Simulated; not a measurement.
## Which is lower?

Two relaxed structures of C2H3BS, singlet (PBE0-D4/def2-TZVP; forces vanish, vibrations not checked).

A:

B1  (1.633, -0.619, 0.702)
C2  (0.401, -0.102, 0.060)
S3  (1.916, 0.024, -0.919)
C4  (-0.873, 0.214, -0.099)
H5  (2.203, -1.119, 1.607)
H6  (-1.574, 0.006, 0.702)
H7  (-1.257, 0.677, -1.001)
(Å)

B:

```tsv
atom	x (Å)	y (Å)	z (Å)
B1	0.1989	-0.2858	0.2354
C2	0.7497	-1.3741	0.8911
S3	1.3751	-2.6041	1.6356
C4	-0.4361	0.8695	-0.5187
H5	0.2796	1.4958	-1.0568
H6	-1.0892	1.4945	0.0951
H7	-1.0780	0.4041	-1.2817
```

Program: an electronic-structure code. Basis: def2-TZVPP. Cores are frozen in the correlated methods. B3LYP uses VWN-RPA correlation.

Q: Which structure is lower at CCSD(T), and by how much? (To be estimated.)

A: By the calculation: A, by 33.95 kcal/mol (electronic energy, against the other). By their contacts, A is C₂H₃BS ([CH2][C]1[BH][S]1) and B is C₂H₃BS ([CH3][B][C][S]).

All methods give the same order:

```csv
method,E(B) − E(A) (kcal/mol)
PBE-D4,36.27
r2SCAN-D4,37.05
PBE0-D4,37.42
B3LYP-D4,32.90
wB97M-V,34.61
HF,32.39
MP2,37.41
CCSD,33.52
CCSD(T),33.95
```

T1 diagnostic: at most 0.018. The restricted Hartree–Fock reference is unstable towards an unrestricted one at one or more of these structures.

Labels in which every atom is bracketed show which atoms are joined, not bond orders.

For scale, one of the runs: CCSD(T)/def2-TZVPP, 177 basis functions, launched by `dft run in.yaml --threads 2 --pin off --events-out ev --progress --plain --max-ram 4352MiB`. The run took 51 s on 2 CPU threads of an Intel Xeon 6975P-C (shared host), with 1.7 GiB of host memory at its peak.
